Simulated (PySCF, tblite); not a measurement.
Isomers of C5H10ClFSi, one GFN2-xTB conformer each. Single-point energies are computed at PBE0/pcSseg-1 (PySCF, gas phase, no added dispersion term), electronic only.

**Question.** Rank them by PBE0/pcSseg-1 energy, lowest first (kJ/mol).
A. `[CH2:1]=[C:2]([CH3:3])[SiH2:4][C@@H:5]([F:6])[CH2:7][Cl:8]` with C1–C2–Si4–C5 5°, C2–Si4–C5–F6 49°, Si4–C5–C7–Cl8 55°
B. `[CH2:1]=[CH:2][SiH2:3][C@@:4]([CH3:5])([Cl:6])[CH2:7][F:8]` with C1–C2–Si3–C4 117°, C2–Si3–C4–C5 -58°, Si3–C4–C7–F8 56°

**Answer.** B (0.0), A (18.6).

GFN2-xTB itself gives, in the same order: 0.0, 7.2. Both levels put the same isomer lowest.

**Question.** Which frontier levels, dipoles and rotational constants go with these structures?

**Answer.** 
| SMILES | HOMO (eV, PBE0/pcSseg-1) | LUMO (eV) | dipole (D) | A, B, C (MHz) |
| --- | --- | --- | --- | --- |
| C=C[SiH2][C@@](C)(Cl)CF | -7.91 | -0.55 | 1.09 | 1749, 1009, 799.5 |
| C=C(C)[SiH2][C@@H](F)CCl | -7.61 | -0.14 | 0.65 | 2504, 722.5, 593.4 |

**Question.** What happens when harmonic zero-point energies from GFN2-xTB frequencies are added?

**Answer.** 
```json
{"SMILES": "C=C[SiH2][C@@](C)(Cl)CF", "ZPE (kJ/mol)": "348.6", "electronic (kJ/mol)": "0.0", "with ZPE (kJ/mol)": "0.0"}
{"SMILES": "C=C(C)[SiH2][C@@H](F)CCl", "ZPE (kJ/mol)": "349.6", "electronic (kJ/mol)": "18.6", "with ZPE (kJ/mol)": "19.7"}
```

The zero-point energies span 1.0 kJ/mol. The order is unchanged.

Wall times with 18 atoms in the input: PBE0/pcSseg-1 NMR shielding in PySCF (2 runs), 33 to 40 s each. They ran on one thread of Arm Neoverse V1. The times give a sense of scale. The hosts were shared with other jobs.
